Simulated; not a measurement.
Task: The rutherfordium ion Rf4+, 100 electrons, occupied as [Rn] 5f12 6f2 (not the ground configuration). All-electron calculation, scalar-relativistic Kohn-Sham, LDA (Slater exchange, Perdew-Zunger correlation), spin-polarised, spherical densities, finite nucleus; open shells are filled with parallel spins first (spin-orbit coupling, left out, can overturn this in heavy ions); Fermi nuclear charge, rms radius 5.95 fm (estimated from 0.836 A^(1/3) + 0.57 fm). Program: a radial shooting solver on a logarithmic mesh with Libxc functionals. Some entries of the table are withheld. Estimate them.

orbital,occ.,eigenvalue (eV),<r^2> (bohr^2)
1s down,1,-157595.7,0.0001814
1s up,1,-157595.7,0.0001814
2s up,1,-31021.63,0.002663
2s down,1,-31021.61,0.002663
2p up,3,-24470.92,0.002578
2p down,3,-24470.89,0.002578
3s up,1,-8176.708,0.01715
3s down,1,-8176.315,0.01715
3p up,3,-6406.555,0.01950
3p down,3,-6406.136,0.01950
3d up,5,-5153.999,0.01646
3d down,5,-5153.653,0.01646
4s up,1,-2273.818,0.07726
4s down,1,-2273.531,0.07726
4p up,3,-1698.669,0.09398
4p down,3,-1698.402,0.09397
4d up,5,-1221.624,0.1014
4d down,5,-1221.329,0.1013
4f up,7,-751.6246,0.09406
4f down,7,-751.2184,0.09403
5s up,1,-587.6908,0.3076
5s down,1,-586.5882,0.3073
5p up,3,-399.8676,0.4018
5p down,3,-398.5540,0.4015
5d up,5,-232.2846,0.5303
5d down,5,-230.8750,0.5303
6s up,1,-135.1104,1.368
6s down,1,-134.0231,1.371
6p up,3,-87.3565,2.064
6p down,3,-86.4302,2.060
5f up,7,-77.9510,(1)
5f down,5,-76.6044,(2)
6d up,0,-47.1958,(3)
6d down,0,-46.0995,(4)
7s up,0,-44.1711,6.413
7s down,0,-42.5239,6.309
6f up,2,-21.3612,11.36
6f down,0,-19.5926,11.74

Result: 
(1) 5f up <r^2> (bohr^2): 0.9229
(2) 5f down <r^2> (bohr^2): 0.9266
(3) 6d up <r^2> (bohr^2): 3.795
(4) 6d down <r^2> (bohr^2): 3.717

Cost: the run behind this took 0.46 s of wall time on one thread of Arm Neoverse N1. The host was shared with other jobs.
